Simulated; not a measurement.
Results of a calculation; reference values are marked as such.
All-electron atom: Po80+ in [He] 2s2.

Level of theory: Dirac Kohn-Sham, relativistic LDA (MacDonald-Vosko exchange, VWN5 correlation), spin-unpolarised, spherical densities, finite nucleus; Fermi nuclear charge, rms radius 5.5628 fm (a radial shooting solver on a logarithmic mesh with Libxc functionals).

Energy parts (hartree):
part                       energy
total                  -9707.6588
kinetic                12290.3018
electron-nucleus      -22189.9277
Hartree                  236.6671
exchange-correlation     -44.6999

Orbitals (lengths in bohr, moments of r in powers of bohr; <r^-3> diverges for s and p1/2; r(max) is where P^2 peaks):
[
 {"orbital": "1s1/2", "occ.": "2", "eigenvalue (hartree)": "-3789.008", "r(max)": "0.009518", "<r^-3>": "-"},
 {"orbital": "2s1/2", "occ.": "2", "eigenvalue (hartree)": "-948.5839", "r(max)": "0.05430", "<r^-3>": "-"}
]

The highest occupied level is 2s1/2 at -25812 eV. For comparison, the ionisation energy in NIST's Atomic Spectra Database is 25990 eV (theoretical). In exact Kohn-Sham theory the highest level is minus the ionisation energy; the functional's error, spin-orbit coupling or QED terms that a run lacks, the filling of open shells and the uncertainty of a tabulated value can all part the two.

The calculation behind this took 0.02 s of wall time on one thread (processor not recorded).
